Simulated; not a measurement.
Input (PBE-QIDH/def2-TZVPD):

Input:
```yaml
crystal:
  periodic: [false, false, false]
  atoms:
    - {symbol: Si, position_ang: [-0.00000000, -0.00000000, -1.12900654]}
    - {symbol: Si, position_ang: [0.00000000, 0.00000000, 0.95341659]}
    - {symbol: H, position_ang: [0.00000000, 0.00000000, 2.45825928]}
basis:
  gaussian:
    orbitals: def2-TZVPD
hamiltonian:
  xc: {name: PBE-QIDH}
total_charge: -1
magnetization: {spin_polarized: false}
correlation: {electrons: outside_noble_gas}
```

End of the output:

```
integrals: 0.04 GiB planned
598 factors; integrals over basis functions are off by at most 1.2e-3 eV
mean field: 0.26 GiB planned
mean field evaluation 1: about -15755.6751 eV, gradient 8.0e0 eV
mean field evaluation 2: about -15755.6773 eV, gradient 8.0e0 eV
mean field evaluation 4: about -15756.0213 eV, gradient 2.6e0 eV
mean field evaluation 8: about -15756.0593 eV, gradient 7.6e-2 eV
mean field evaluation 16: about -15756.0593 eV, gradient 2.8e-6 eV
mean field -15756.05931879 eV, -579.0245001250 hartree, gradient 2.8e-6 eV, S^2 0.000000; 0 other end points of the search recorded, 0 dependent functions left out; unrestricted orbitals would lower it
10 core orbitals not correlated
reference -15756.05932865 eV, -579.0245004872 hartree; 5, 5 occupied and 80, 80 virtual orbitals, 598 factors
second order -7.80585710 eV of doubles, -0.00000000 eV of singles
Total energy: -15758.66128102 eV, -579.1201204731 hartree
```
